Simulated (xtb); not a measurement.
xtb input:

```bash
xtb mol.xyz --gfn 1 --opt tight --chrg 0 --uhf 0
```
mol.xyz:
```
15

C     -1.65691817    -0.79636213    -0.38564540
C     -0.52278099     0.04773370     0.19469952
C     -0.46619912     1.43026824    -0.45296424
C      0.80136404    -0.68756656     0.04906601
O      1.82004174     0.05445435     0.71634923
H     -2.61685148    -0.29235873    -0.26218020
H     -1.72504826    -1.77093654     0.10270601
H     -1.50946393    -0.96629567    -1.45591552
H     -0.69727634     0.17533522     1.26861938
H     -0.31107238     1.34253724    -1.53252840
H      0.35026452     2.02193010    -0.04104718
H     -1.40035727     1.97263530    -0.29401560
H      0.71345967    -1.69213926     0.48169695
H      1.04011140    -0.80010022    -1.01781706
H      2.66310579    -0.39068173     0.58875250
```

**Question.** Which total energy does the run end on?

**Answer.** -18.55936 Eh (GFN1-xTB).
